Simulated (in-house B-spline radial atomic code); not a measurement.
# Excitations of No²⁺ by several methods

Full response, energies in eV; labels give the largest channel, * marks a mixed state, a dash one above the method's threshold, and an imaginary frequency an unstable closed-shell reference. Computed with an all-electron radial atomic-structure program (B-spline basis): linear response of the closed shell [Rn] 5f14 with each method's own kernel (bare exchange for TDHF, static screening on G0W0 levels for BSE, the adiabatic kernel for functionals); scalar-relativistic (spin-free one-electron X2C), finite nucleus, no spin-orbit coupling, no double excitations, S, P, D and F terms only; shells from n = 4 respond. Only terms of natural parity with L up to 3 were computed.

Spin-orbit coupling is strong here, so these LS terms don't match observed levels.

```
           method  5f → 7s 3F  5f → 7s 1F  5f → 6d 3P  α (bohr³)
             TDHF           ?           ?           ?          ?
   BSE on G0W0@HF       6.349       6.522       7.794      7.871
         LDA VWN5       4.785       4.904       7.470      8.702
              PBE       4.572       4.715       7.316      8.762
             PBE0       5.510       5.665       7.584      8.461
  B3LYP (VWN-RPA)       4.950       5.102       7.371      8.601
        CAM-B3LYP       4.881       5.034       7.216      8.614
          LC-wPBE       5.011       5.168       7.140      8.645
            wB97X       5.600       5.694       7.613      8.569
            HSE06           ?           ?           ?          ?
        BHandHLYP       5.867       6.039       7.546      8.315
             BLYP       4.147       4.297       7.096      8.882
           PBEsol       4.758       4.899       7.407      8.715
             BP86       4.885       5.020       7.461      8.733
LDA exchange-only       4.017       4.186       6.799      9.031
            B97-1       5.386       5.488       7.662       8.51
             RPBE       4.451       4.591       7.276       8.78
             OLYP       4.487       4.624       7.489      8.576
```

What does TDHF give?

5f → 7s 3F: 7.401; 5f → 7s 1F: 7.635; 5f → 6d 3P: 7.529; α: 8.012 (eV, bohr³).

What does HSE06 give?

5f → 7s 3F: 5.484; 5f → 7s 1F: 5.640; 5f → 6d 3P: 7.566; α: 8.481 (eV, bohr³).

Cost: 14 timed runs behind this needed 12 to 20 s of wall time each (median 13 s), on one thread of Arm Neoverse N1. The hosts were shared with other jobs, which can slow a run.
